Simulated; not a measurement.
Results of a calculation; reference values are marked as such.
All-electron atom: the rutherfordium ion Rf3+ in [Rn] 5f14 7s0.5 6f0.5 (fractional occupations, a model configuration).

Level of theory: scalar-relativistic Kohn-Sham, r2SCAN, spin-unpolarised, spherical densities, finite nucleus; meta-GGA in the generalised Kohn-Sham scheme; Fermi nuclear charge, rms radius 5.95 fm (estimated from 0.836 A^(1/3) + 0.57 fm) (a radial shooting solver on a logarithmic mesh with Libxc functionals).

Energy parts (eV):
part                       energy
total                 -1046650.87
kinetic                1309189.40
electron-nucleus      -2718527.92
Hartree                 378788.15
exchange-correlation    -16100.50

Orbitals (lengths in bohr, moments of r in powers of bohr; r(max) is where P^2 peaks):
| orbital | occ. | eigenvalue (eV) | r(max) |
|---|---|---|---|
| 1s | 2 | -157839.2 | 0.006350 |
| 2s | 2 | -31082.71 | 0.03946 |
| 2p | 6 | -24494.74 | 0.03520 |
| 3s | 2 | -8185.477 | 0.1129 |
| 3p | 6 | -6400.696 | 0.1190 |
| 3d | 10 | -5137.296 | 0.09809 |
| 4s | 2 | -2262.107 | 0.2502 |
| 4p | 6 | -1681.084 | 0.2737 |
| 4d | 10 | -1197.165 | 0.2762 |
| 4f | 14 | -721.3869 | 0.2353 |
| 5s | 2 | -559.8386 | 0.5064 |
| 5p | 6 | -372.5896 | 0.5701 |
| 5d | 10 | -203.2467 | 0.6318 |
| 5f | 14 | -48.2191 | 0.7399 |
| 6s | 2 | -109.1040 | 1.049 |
| 6p | 6 | -64.1000 | 1.275 |
| 6f | 0.5 | -10.6852 | 4.087 |
| 7s | 0.5 | -28.3561 | 2.477 |

The highest occupied level is 6f at -10.685 eV. The density falls to 0.001 e/bohr^3 at r = 4.01 bohr. The electron density at the nucleus is 1.95e+07 e/bohr^3 (large components only).

Timing: the run behind this took 0.18 s (wall time) on one thread (processor not recorded).
